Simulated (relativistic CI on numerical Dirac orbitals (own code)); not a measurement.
Sensitivity of the levels of Lr²⁹⁺ to α and to the nuclear radius

Method of calculation: Dirac-Coulomb-Breit CI, KLI orbitals optimised for each configuration, derivatives by finite differences, unscaled Slater integrals, QED left out (own radial code, finite nucleus).

Configuration list (outside the closed core [Kr] 4d10 4f14): 5s²5p⁶5d⁶, 5s²5p⁶5d⁵5f, 5s²5p⁴5d⁸, 5s²5p⁶5d⁵6s, 5s5p⁶5d⁷, 5s²5p⁶5d⁴6s², 5p⁶5d⁸, 5s5p⁶5d⁶6s. Levels of other configurations are missing.

With x = (α/α₀)² − 1 an excitation energy changes as ω = ω₀ + qx; K = 2q/ω₀ is the relative enhancement. Terms are leading LS components, so labels can repeat. The field-shift factor is F = δν/δ⟨r²⟩ for the transition from the lowest level.

Lowest level 5s²5p⁶5d⁶ ³F4.

| Level | ω₀ (cm⁻¹) | q (cm⁻¹) | K | F (GHz/fm²) |
| --- | --- | --- | --- | --- |
| 5s²5p⁶5d⁶ ³P2 | 15593 | 1522 | 0.195 | -2.26 |
| 5s²5p⁶5d⁶ ³P0 | 55212 | 9291 | 0.337 | 3.85 |
| 5s²5p⁶5d⁶ ⁵D3 | 160448 | 182400 | 2.27 | 37.5 |
| 5s²5p⁶5d⁶ ⁵D4 | 165354 | 177200 | 2.14 | 37.5 |
| 5s²5p⁶5d⁶ ⁵D1 | 169975 | 182400 | 2.15 | 37.9 |
| 5s²5p⁶5d⁶ ³G5 | 186841 | 177600 | 1.9 | 37.9 |
| 5s²5p⁶5d⁶ ³H6 | 189587 | 177500 | 1.87 | 38.1 |
| 5s²5p⁶5d⁶ ³F2 | 198098 | 179800 | 1.82 | 34.3 |
| 5s²5p⁶5d⁶ ³D3 | 202817 | 180100 | 1.78 | 39.2 |
| 5s²5p⁶5d⁶ ³P0 | 221225 | 176100 | 1.59 | 39.1 |
| 5s²5p⁶5d⁶ ³P1 | 231744 | 182900 | 1.58 | 39.8 |
| 5s²5p⁶5d⁶ ³D2 | 234171 | 187000 | 1.6 | 41.3 |
| 5s²5p⁶5d⁶ ¹G4 | 235149 | 182900 | 1.56 | 40.2 |

At this charge energies of transitions that change n are usually good to better than 1 %, and those within a shell (Δn = 0) to a few per cent. Terms inside the open d or f shell come out 10 to 20 % too wide with unscaled integrals.
